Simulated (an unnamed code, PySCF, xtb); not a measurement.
Gas-phase reaction 2 R1 → P1, each structure at its B3LYP-D3(BJ)/def2-TZVP stationary point, reached from a drawn start (curvature not checked).
P1, H4O2 (SMILES O.O) (charge 0, multiplicity 1):
```tsv
atom	x (Å)	y (Å)	z (Å)
O	-1.6530	-0.0166	0.0000
H	-0.6868	0.0770	0.0000
H	-1.9967	0.8815	0.0000
O	1.2438	0.0175	0.0000
H	1.5462	-0.4796	0.7681
H	1.5462	-0.4796	-0.7681
```
R1: H2O (SMILES O), charge 0, multiplicity 1.

| level | reaction energy (meV) | minus MP2/CBS(aug-cc-pVTZ, aug-cc-pVQZ) + ΔCCSD(T)/aug-cc-pVTZ |
|---|---|---|
| GFN1-xTB | -207.6 | 12.2 |
| HF/aug-cc-pVDZ | -155.6 | 64.2 |
| HF/aug-cc-pVQZ | -145.6 | 74.2 |
| PBE/def2-TZVPPD | -219.7 | 0.1 |
| PBE-D3(BJ)/def2-TZVPPD | -237.7 | -18.0 |
| PBE-D4/def2-TZVPPD | -236.3 | -16.5 |
| BLYP-D3(BJ)/def2-TZVPPD | -213.1 | 6.7 |
| BLYP-D4/def2-TZVPPD | -213.5 | 6.3 |
| revPBE-D3(BJ)/def2-TZVPPD | -192.1 | 27.6 |
| B97M-V/def2-TZVPPD | -215.9 | 3.8 |
| B3LYP/def2-TZVPPD | -196.8 | 22.9 |
| B3LYP-D4/def2-TZVPPD | -222.3 | -2.5 |
| PBE0/def2-TZVPPD | -215.2 | 4.6 |
| BHLYP/def2-TZVPPD | -212.3 | 7.5 |
| BHLYP-D4/def2-TZVPPD | -229.6 | -9.8 |
| CAM-B3LYP/def2-TZVPPD | -227.5 | -7.7 |
| wB97X-V/def2-TZVPPD | -217.1 | 2.6 |
| MP2/aug-cc-pVQZ | -220.3 | -0.6 |
| MP2/CBS(aug-cc-pVTZ, aug-cc-pVQZ) | -218.3 | 1.5 |
| MP2/CBS(aug-cc-pVTZ, aug-cc-pVQZ) + ΔCCSD(T)/aug-cc-pVTZ | -219.8 | 0.0 |

 The comparison column counts from a level with limits of its own.

P less R. No zero-point or thermal terms. One arrangement of each flexible species, with no search for the lowest. No counterpoise correction.

Cores are frozen in the correlated methods. CBS(a, b) extrapolates the correlation energy as X⁻³ and adds the Hartree–Fock energy of set b.

Codes used: unnamed code (Gaussian orbitals); PySCF for the D3/D4 terms; xtb for the GFN methods. All values are computed, each at the level named.

The unnamed code is an electronic-structure program.
